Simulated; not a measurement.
The numbers below are computed, except where a source is named.
Cm2+, configuration [Rn] 5f8. Code: a radial shooting solver on a logarithmic mesh with Libxc functionals. Model: Dirac Kohn-Sham, LDA (Slater exchange, VWN5 correlation), spin-unpolarised, spherical densities, finite nucleus; open shells are shared between the two j in proportion to 2j + 1; Fermi nuclear charge, rms radius 5.8153 fm.

Spin-orbit splittings of the eigenvalues, e(l+1/2) - e(l-1/2), with zeta = 2 splitting/(2l+1) and mean radii in bohr:

shell	occ.	splitting (eV)	zeta (eV)	<r> j=l-1/2	<r> j=l+1/2
2p	6	4734	3156	0.04256	0.05334
3p	6	1103	735.2	0.1293	0.1486
3d	10	218.4	87.37	0.1278	0.1334
4p	6	293.9	196.0	0.2962	0.3340
4d	10	53.28	21.31	0.3288	0.3399
4f	14	14.39	4.111	0.3251	0.3304
5p	6	73.61	49.07	0.6349	0.7154
5d	10	10.95	4.380	0.7912	0.8194
5f	8	1.322	0.3777	1.252	1.297
6p	6	11.50	7.664	1.518	1.776

Cost: the run behind this needed 0.22 s on one thread (processor not recorded).
